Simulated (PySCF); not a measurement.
# Computed structure and properties of [WO3(CH3)]−

System: [WO3(CH3)]− (singlet); start: template (Cs). Method: PySCF 2.14.0, RKS r2SCAN, W def2-SVP with ECP60, O def2-SVP, C def2-SVP, H def2-SVP; non-relativistic Hamiltonian with scalar-relativistic core potentials where named; density fitting; no spin-orbit coupling.

Input of the relaxation:

```python
mol = gto.M(atom='''
W      0.00000     0.03151     0.00000
O      1.50960     0.03151     0.00000
O      0.00000     1.54111     0.00000
O     -1.50960     0.03151     0.00000
C      0.00000    -2.02049     0.00000
H      0.00000    -2.38379    -1.02770
H      0.89000    -2.38379     0.51380
H     -0.89000    -2.38379     0.51380''',
    basis={'W': 'def2-SVP', 'O': 'def2-SVP', 'C': 'def2-SVP', 'H': 'def2-SVP'},
    ecp={'W': 'def2-SVP'},
    charge=-1, spin=0)
mf = dft.RKS(mol, xc='R2SCAN')
mf.grids.atom_grid = (50, 194)
mf = mf.density_fit()  # fitting sets: W def2-universal-JKFIT, O def2-universal-JKFIT, C def2-universal-JKFIT, H def2-universal-JKFIT
mf.conv_tol = 1e-08; mf.max_cycle = 55
mf.kernel(dm0)  # dm0: converged density of the start geometry
# quasi-Newton relaxation in Cartesian coordinates to a largest gradient under 0.00045 Eh/bohr, steps kept in the point group
```

Run from Python with OMP_NUM_THREADS=2; the lines above give its settings. Where DIIS fails, smearing, a level shift and second-order steps follow.
It took 2.7 min on 2 threads of AMD EPYC 9R45 96-Core Processor (Zen 5), with other jobs on the host, from the converged density of the start.

Course of the relaxation:

```
step  energy above end (eV)  largest force component within the symmetry (eV/Å)
   0                17.2488                                              32.137
   1                 7.5502                                               6.211
   2                 6.3101                                               3.894
   3                 5.4259                                               2.914
   4                 5.0407                                               2.649
   5                 4.6755                                               3.538
   6                 4.1207                                               3.532
   7                 3.1879                                               2.233
  20                 0.0020                                               0.167
  21                 0.0004                                               0.069
  22                 0.0002                                               0.025
  23                 0.0001                                               0.030
  24                 0.0000                                               0.032
  25                 0.0000                                               0.017
```
(The steps between are left out.)

Relaxed geometry (C3v):

```xyz
8

W     0.0000    0.0587   -0.2832
O     1.4622    0.3024   -1.2315
O     0.0000    1.0041    1.2017
O    -1.4622    0.3024   -1.2315
C     0.0000   -2.0176    0.3075
H     0.0000   -2.6722   -0.5819
H     0.8941   -2.2570    0.9094
H    -0.8941   -2.2570    0.9094
```

```
    contact      Å
  W1–O2 (O)  1.760
  W1–O3 (O)  1.760
  W1–O4 (O)  1.760
W1–C5 (CH3)  2.159
```

On the finer grid (75, 302):

```yaml
HOMO: -1.60 eV
LUMO: 3.68 eV
Dipole_about_the_centre_of_mass: 2.54 D
Set_of_Mulliken_populations_of_W1_outside_the_core_potential: s 2.47, p 6.41, d 4.03, f 0.19
D3_BJ_dispersion_energy_not_in_the_energies: -0.046 eV
```

```json
{"atom": "W1", "Mulliken (e)": "0.90", "Löwdin (e)": "0.08", "spin (e)": "0.00"}
{"atom": "O2", "Mulliken (e)": "-0.51", "Löwdin (e)": "-0.30", "spin (e)": "0.00"}
{"atom": "O3", "Mulliken (e)": "-0.51", "Löwdin (e)": "-0.30", "spin (e)": "0.00"}
{"atom": "O4", "Mulliken (e)": "-0.51", "Löwdin (e)": "-0.30", "spin (e)": "0.00"}
{"atom": "C5", "Mulliken (e)": "-0.54", "Löwdin (e)": "-0.30", "spin (e)": "0.00"}
{"atom": "H6", "Mulliken (e)": "0.05", "Löwdin (e)": "0.04", "spin (e)": "0.00"}
{"atom": "H7", "Mulliken (e)": "0.05", "Löwdin (e)": "0.04", "spin (e)": "0.00"}
{"atom": "H8", "Mulliken (e)": "0.05", "Löwdin (e)": "0.04", "spin (e)": "0.00"}
```

No frequency check is given here. The steps kept the symmetry Cs of the start, so a lower state may lie off it.

Rigid scan of O along the line from its metal, all other atoms held (where the atom bridges, its other bond changes as well):

```tsv
distance to O2 (Å)	energy (eV)
1.46	3.588
1.56	1.320
1.66	0.275
1.76	0.000
1.86	0.197
1.96	0.672
2.06	1.299
2.21	2.353
```

Taking off one CH3 (charge -1, singlet; the rest: singlet) in vacuum, both parts rigid, costs 7.88 eV; the small basis without counterpoise inflates it.

Rigid scan of CH3 along the line from its metal, all other atoms held (where the atom bridges, its other bond changes as well):

```json
{"distance to C5 (Å)": "1.86", "energy (eV)": "0.992"}
{"distance to C5 (Å)": "1.96", "energy (eV)": "0.378"}
{"distance to C5 (Å)": "2.06", "energy (eV)": "0.082"}
{"distance to C5 (Å)": "2.16", "energy (eV)": "0.000"}
{"distance to C5 (Å)": "2.26", "energy (eV)": "0.061"}
{"distance to C5 (Å)": "2.36", "energy (eV)": "0.215"}
{"distance to C5 (Å)": "2.56", "energy (eV)": "0.673"}
{"distance to C5 (Å)": "2.86", "energy (eV)": "1.473"}
{"distance to C5 (Å)": "3.26", "energy (eV)": "2.441"}
{"distance to C5 (Å)": "3.76", "energy (eV)": "3.345"}
```

One start shape was tried, so this needn't be the lowest isomer.
